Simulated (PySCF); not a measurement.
Lowest empty level (eV) of eight silicon and germanium compounds: PBE beside PBE0, computed with PySCF for isolated molecules in the bases named; differences from unrounded values. The eight are the first of their class met in an unordered collection, after screening for sound electronic states; none was chosen by its value. Each molecule has one DFT geometry for both levels.

| molecule | basis | PBE0 | PBE | difference |
|---|---|---|---|---|
| CH11N3Si2, SMILES C[Si@H](N)[SiH](N)N | def2-TZVP | 0.24 | -0.58 | -0.82 |
| C₂H₄F₂Ge, SMILES C=[CH][GeH]([F])[F] | def2-TZVP | -1.17 | -2.15 | -0.99 |
| CH7FOSi2, SMILES O[Si@@H](F)C[SiH3] | def2-TZVP | 0.43 | -0.45 | -0.89 |
| CH9NSi4, SMILES N1[SiH2][Si@H](C=1)[SiH2][SiH3] | def2-TZVP | -1.31 | -2.38 | -1.06 |
| CH8FNSi2, SMILES C[Si@H](N[SiH3])F | def2-TZVP | 0.20 | -0.65 | -0.84 |
| dimethyl(silyl)silane (C2H10Si2), SMILES C[SiH]([SiH3])C | def2-TZVP | 0.38 | -0.43 | -0.81 |
| C₂H₇FSi₂, SMILES F[SiH2]/C=C/[SiH3] | def2-TZVP | -1.44 | -2.39 | -0.95 |
| methoxysilylmethanol (C2H8O2Si), SMILES [SiH2](OC)CO | def2-TZVP | 0.21 | -0.69 | -0.90 |

PBE lies below PBE0 in 8 and above it in 0 of the eight; the mean signed difference is -0.91 and the largest -1.06 eV.
